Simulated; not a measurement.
All-electron atom: Pd+ in [Ar] 3d10 4s2 4p5.5 4d9 4f0.5 (fractional occupations, a model configuration).

All-electron calculation, scalar-relativistic Kohn-Sham, r2SCAN, spin-unpolarised, spherical densities, finite nucleus; meta-GGA in the generalised Kohn-Sham scheme; Fermi nuclear charge, rms radius 4.5318 fm. Program: a radial shooting solver on a logarithmic mesh with Libxc functionals.

Energy parts (eV):
part                       energy
total                 -137280.377
kinetic                142396.313
electron-nucleus      -330967.641
Hartree                 55203.591
exchange-correlation    -3912.640

Orbitals (lengths in bohr, moments of r in powers of bohr; r(max) is where P^2 peaks):
orbital,occ.,eigenvalue (eV),r(max),<r^4>
1s,2,-24232.92,0.02066,4.893e-06
2s,2,-3567.165,0.1167,0.0008751
2p,6,-3197.238,0.09342,0.0006284
3s,2,-663.6228,0.3413,0.04121
3p,6,-540.9887,0.3347,0.04446
3d,10,-346.6907,0.2830,0.04386
4s,2,-105.1452,0.8524,1.549
4p,5.5,-69.9610,0.9094,2.397
4d,9,-19.9692,1.076,10.76
4f,0.5,-1.9070,10.33,25310

The highest occupied level is 4f at -1.907 eV. Summed over all electrons, <r^2> = 99.93 bohr^2, which gives a Langevin (diamagnetic) susceptibility term of -79.1 x 10^-6 cm^3/mol. The density falls to 0.001 e/bohr^3 at r = 3.48 bohr. The electron density at the nucleus is 1.359e+05 e/bohr^3 (large components only).

Timing: the calculation behind this took 0.15 s of wall time on one thread of Arm Neoverse V2. The host was shared, so the time is rough.
